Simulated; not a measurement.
Starting geometry of a relaxation: Digermane, multiplicity 3.

```xyz
8

Ge    -1.1687     0.1379    -0.0216
Ge     1.1835    -0.1191     0.0365
H     -1.8227    -0.6931    -1.1026
H     -1.6583     1.5576    -0.2435
H     -1.7986    -0.2971     1.2701
H      1.6074    -1.4808     0.5110
H      1.8533     0.8524     0.8927
H      1.8040     0.0422    -1.3426
```
Charge 0, spin multiplicity 3.

Method: PBE/def2-TZVP, unrestricted.

After 27 energy evaluations the energy has fallen by 365.3 kJ/mol and it ends as separated GeH3 + GeH3 (closest contact H3···H8 3.6 Å), SMILES [GeH3].[GeH3]. Against the intended bonding: No longer counted as bonds: Ge1–Ge2 (2.37 → 3.99 Å). The end point (C2h): very flat minimum (lowest mode 7 cm⁻¹; its symmetry is not resolved).

Final geometry:
```xyz
8

Ge    -1.8486     0.7163    -0.1635
Ge     1.8571    -0.7247     0.1788
H     -1.8555    -0.4715    -1.1609
H     -3.0516     1.6634    -0.4190
H     -1.8407     0.2121     1.3033
H      3.0999    -1.6241     0.4155
H      1.8578     0.4888     1.1450
H      1.7814    -0.2602    -1.2992
```

At this level the state lies 293.1 kJ/mol above the end found at multiplicity 1. At the end point <S²> = 2.00. Which piece holds the spin is not read from the run. Distances between the pieces and their soft modes are only loosely converged. Bonds are judged by distance (1.2 times the sum of covalent radii, 1.32 for bridging hydrogen, 1.5 where pieces are held stiffly; atoms across a flat four-ring of two O, N, S or halogen bridges, and doubly bridged s-block atoms, are not joined).
